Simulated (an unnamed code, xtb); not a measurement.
## Relative energy of two structures of C2HF2Na

We compare X, a singlet given by its coordinates, with Y, a singlet given by its coordinates. Both are isolated molecules in the gas phase, relaxed with B3LYP-D3(BJ)/def2-SVP.

X (Å):

```json
{"atom": "C", "x (Å)": "-0.0868", "y (Å)": "1.0593", "z (Å)": "0.0945"}
{"atom": "C", "x (Å)": "-0.7916", "y (Å)": "0.0149", "z (Å)": "-0.2720"}
{"atom": "F", "x (Å)": "-2.0198", "y (Å)": "-0.1627", "z (Å)": "-0.7694"}
{"atom": "F", "x (Å)": "-0.2584", "y (Å)": "-1.2897", "z (Å)": "-0.1748"}
{"atom": "Na", "x (Å)": "1.6685", "y (Å)": "-0.2731", "z (Å)": "0.6691"}
{"atom": "H", "x (Å)": "-0.5923", "y (Å)": "2.0234", "z (Å)": "-0.0210"}
```

Close contacts (Å): C1–C2 1.31, C1–Na5 2.28, C2–F3 1.34, C2–F4 1.41, C2–Na5 2.65, F4–Na5 2.34, C1–H6 1.09.

Y (Å):

```xyz
6

C    -1.4537   -0.2991   -0.5326
C    -0.2970    0.2394   -0.1375
F    -2.0964   -1.1325    0.4190
F     0.3189    1.0384   -1.0510
Na   -0.4304   -0.7804    1.9175
H    -2.0447   -0.2478   -1.4508
```

Close contacts (Å): C1–C2 1.34, C1–F3 1.42, C1–Na5 2.70, C2–F4 1.36, C2–Na5 2.30, F3–Na5 2.27, C1–H6 1.09.

Energies in hartree; the thermal terms are from B3LYP-D3(BJ)/def2-SVP harmonic frequencies (ideal gas, rigid rotor, one conformer each, 298.15 K, 1 atm) and include the zero-point energy:

|  | X | Y |
| --- | --- | --- |
| E, CCSD(T)/def2-TZVP | −438.144373 | −438.130567 |
| zero-point energy | 0.024731 | 0.024580 |
| H(298 K) − E | 0.031044 | 0.031047 |
| G(298 K) − E | −0.004433 | −0.004578 |

**Question.** Work out ΔE, ΔE₀, ΔH and ΔG for X → Y in kJ/mol (1 Eh = 2625.50 kJ/mol) and the equilibrium ratio [Y]/[X].

**Answer.** 1. ΔE = −438.130567 − (−438.144373) = +0.013806 Eh = +36.25 kJ/mol.
2. ΔE₀ = ΔE + ΔZPE = +0.013806 + (−0.000151) Eh = +35.85 kJ/mol.
3. ΔH = ΔE + (+0.000003) Eh = +36.26 kJ/mol.
4. ΔG = ΔE + (−0.000145) Eh = +35.87 kJ/mol, so ΔS = (ΔH − ΔG)/T = +1.3 J/(mol K).
5. kT = 0.9442 mEh, so K = [Y]/[X] = exp(−ΔG/kT) = exp(−14.47) ≈ 5.2 × 10^−7.

Structure X is favoured at this temperature. An error of 4 kJ/mol in ΔG would change K by a factor of 5. Mirror images and further conformers aren't counted.

Other levels gave ΔE = +33.5 (B3LYP-D3(BJ)/def2-SVP); +26.1 (HF/def2-TZVP); +43.6 (MP2/def2-TZVP) kJ/mol. The correlated steps freeze 5 core orbitals; the last core shell of Na is correlated, in a basis made for valence electrons. Programs: unnamed code.

The unnamed code was a development build.
